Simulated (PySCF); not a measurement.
**NMR parameters of AlMe2(amdiPr)**

AlMe2(amdiPr), C10H23AlN2, point group C1.

Bonds: Al1-C2, Al1-C6, Al1-N10, Al1-N16, N10-C11, N10-C14, C11-C12, C11-C13, C14-C15, C14-N16, N16-C17, C17-C18, C17-C19. C2 carries H3, H4, H5; C6 carries H7, H8, H9; C11 carries H20; C12 carries H21, H22, H23; C13 carries H24, H25, H26; C15 carries H27, H28, H29; C17 carries H30; C18 carries H31, H32, H33; C19 carries H34, H35, H36.

GIAO calculations in PySCF on the PBE0-D3(BJ)/def2-SVP structure: isolated species, non-relativistic, equivalent atoms averaged; basis pcSseg-1 (pcSseg-2 on Al).

(1) Give the isotropic shieldings (ppm) with B3LYP, PBE, PBE0.

(2) And the chemical shifts, against references computed in the same way?

(3) Which part of the shielding of Al1 depends on the functional?

Results:

(1) 
```json
{"atoms": "Al1", "environment": "aluminium bonded to 2 C, 2 N", "B3LYP": "388.0", "PBE": "379.7", "PBE0": "395.9"}
{"atoms": "N10/N16", "environment": "nitrogen bonded to 2 C, Al", "B3LYP": "72.8", "PBE": "72.3", "PBE0": "80.1"}
{"atoms": "C14", "environment": "carbon bonded to C, 2 N", "B3LYP": "3.2", "PBE": "12.7", "PBE0": "9.4"}
{"atoms": "C11/C17", "environment": "carbon bonded to 2 C, N, H", "B3LYP": "130.7", "PBE": "130.4", "PBE0": "137.5"}
{"atoms": "C12/C13/C18/C19", "environment": "carbon bonded to C, 3 H", "B3LYP": "153.3", "PBE": "154.4", "PBE0": "159.0"}
{"atoms": "C15", "environment": "carbon bonded to C, 3 H", "B3LYP": "163.5", "PBE": "164.7", "PBE0": "168.6"}
{"atoms": "C2/C6", "environment": "carbon bonded to Al, 3 H", "B3LYP": "191.7", "PBE": "192.8", "PBE0": "196.5"}
{"atoms": "H20/H30", "environment": "hydrogen on a carbon bonded to 2 C, N", "B3LYP": "28.22", "PBE": "27.84", "PBE0": "28.10"}
{"atoms": "H27/H28/H29", "environment": "hydrogen on a carbon bonded to C", "B3LYP": "29.39", "PBE": "29.20", "PBE0": "29.28"}
{"atoms": "H21/H22/H23/H24/H25/H26/H31/H32/H33/H34/H35/H36", "environment": "hydrogen on a carbon bonded to C", "B3LYP": "30.23", "PBE": "30.04", "PBE0": "30.13"}
{"atoms": "H3/H4/H5/H7/H8/H9", "environment": "hydrogen on a carbon bonded to Al", "B3LYP": "32.10", "PBE": "31.89", "PBE0": "31.97"}
{"atoms": "HOMO–LUMO gap (eV)", "environment": "–", "B3LYP": "5.90", "PBE": "4.21", "PBE0": "6.34"}
```

(2) 
```tsv
atoms	nucleus, reference	B3LYP	PBE	PBE0
Al1	$^{27}$Al, [Al(H2O)6]3+	183.1	181.1	180.3
N10/N16	$^{15}$N, NH3	190.8	192.8	185.6
C14	$^{13}$C, TMS	176.0	167.4	175.0
C11/C17	$^{13}$C, TMS	48.6	49.7	46.9
C12/C13/C18/C19	$^{13}$C, TMS	26.0	25.6	25.4
C15	$^{13}$C, TMS	15.7	15.4	15.8
C2/C6	$^{13}$C, TMS	-12.5	-12.7	-12.1
H20/H30	$^{1}$H, TMS	3.16	3.36	3.17
H27/H28/H29	$^{1}$H, TMS	2.00	1.99	1.99
H21/H22/H23/H24/H25/H26/H31/H32/H33/H34/H35/H36	$^{1}$H, TMS	1.15	1.15	1.14
H3/H4/H5/H7/H8/H9	$^{1}$H, TMS	-0.72	-0.69	-0.70
```

(3) Diamagnetic: B3LYP 804, PBE 805, PBE0 804 ppm; paramagnetic: B3LYP -416, PBE -425, PBE0 -408 ppm. The diamagnetic part, set mainly by inner electrons, hardly moves; the paramagnetic part goes with low-lying magnetically allowed excitations and carries the spread.

Experimental scales use liquid or dissolved standards, which lie at an offset from isolated NH3 (liquid NH3: subtract about 20 ppm). Unscaled 15N shifts of sp2 nitrogen come out 20 to 40 ppm too high even then.

Wall-clock times with 36 atoms in the input: B3LYP/pcSseg-1 Al:pcSseg-2 NMR shielding, 2.1 min; PBE0/pcSseg-1 Al:pcSseg-2 NMR shielding, 2.8 min; PBE/pcSseg-1 Al:pcSseg-2 NMR shielding, 2.8 min. They ran on 2 threads of Intel Xeon Platinum 8259CL. This isn't a like-for-like benchmark. The hosts were shared, so the times are rough.
